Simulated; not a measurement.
Results of a calculation; reference values are marked as such.
All-electron atom: Ti3+ in [Ar] 4d1 (not the ground configuration).

Level of theory: Dirac Kohn-Sham, LDA (Slater exchange, Perdew-Wang correlation), spin-unpolarised, spherical densities, point nucleus; open shells are shared between the two j in proportion to 2j + 1 (a radial shooting solver on a logarithmic mesh with Libxc functionals).

Energy parts (Ry):
| part | energy |
|---|---|
| total | -1698.12224 |
| kinetic | 1713.96881 |
| electron-nucleus | -3983.59924 |
| Hartree | 649.00507 |
| exchange-correlation | -77.49689 |

Orbitals (lengths in bohr, moments of r in powers of bohr):
| orbital | occ. | eigenvalue (Ry) | <r> | <r^4> | small-component weight |
|---|---|---|---|---|---|
| 1s1/2 | 2 | -360.1640 | 0.06973 | 0.0001100 | 6.18e-03 |
| 2s1/2 | 2 | -42.76105 | 0.3257 | 0.02774 | 1.07e-03 |
| 2p1/2 | 2 | -36.30940 | 0.2885 | 0.02182 | 1.06e-03 |
| 2p3/2 | 4 | -35.88675 | 0.2912 | 0.02252 | 1.05e-03 |
| 3s1/2 | 2 | -7.70078 | 0.9787 | 1.909 | 2.38e-04 |
| 3p1/2 | 2 | -5.96155 | 1.027 | 2.529 | 2.11e-04 |
| 3p3/2 | 4 | -5.90735 | 1.034 | 2.594 | 2.09e-04 |
| 3d3/2 | 0 | -3.22981 | 1.164 | 5.515 | 1.44e-04 |
| 3d5/2 | 0 | -3.22434 | 1.166 | 5.548 | 1.44e-04 |
| 4s1/2 | 0 | -2.26148 | 2.506 | 72.84 | 5.55e-05 |
| 4d3/2 | 0.4 | -1.22614 | 3.539 | 300.0 | 3.17e-05 |
| 4d5/2 | 0.6 | -1.22524 | 3.542 | 300.9 | 3.17e-05 |

The highest occupied level is 4d5/2 at -16.670 eV. The configuration is held as typed, so some empty levels lie below it. Summed over all electrons, <r^2> = 24.80 bohr^2, which gives a Langevin (diamagnetic) susceptibility term of -19.6 x 10^-6 cm^3/mol. The density falls to 0.001 e/bohr^3 at r = 4.35 bohr.

Cost: the calculation behind this needed 0.1 s (wall time) on one thread (processor not recorded).
